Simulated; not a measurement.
Input:

Input:
```yaml
crystal:
  periodic: [false, false, false]
  atoms:
    - {symbol: C, position_ang: [-1.53987489, 0.03915439, 0.09174102]}
    - {symbol: C, position_ang: [-0.36193975, -0.37539377, -0.77845974]}
    - {symbol: C, position_ang: [0.96532681, -0.11600465, -0.24776119]}
    - {symbol: O, position_ang: [1.20764649, 0.42101830, 0.86771278]}
    - {symbol: H, position_ang: [-1.54887711, -0.49308341, 1.04573096]}
    - {symbol: H, position_ang: [-1.55404977, 1.11655263, 0.27192710]}
    - {symbol: H, position_ang: [-2.47047873, -0.20749115, -0.41510041]}
    - {symbol: H, position_ang: [-0.37059478, 0.09573811, -1.77631676]}
    - {symbol: H, position_ang: [-0.36563074, -1.44897971, -1.03372118]}
    - {symbol: H, position_ang: [1.86558377, -0.37963425, -0.80217097]}
    - {symbol: H, position_ang: [0.40180237, 0.66221553, 1.37482849]}
basis:
  gaussian:
    orbitals: def2-TZVPD
hamiltonian:
  xc: {name: r2SCAN0}
total_charge: 1
output: {forces: true}
```

Task: Which total energy does the run end on?

Result: -193.39838 Eh (r2SCAN0/def2-TZVPD). The basis has 214 functions.
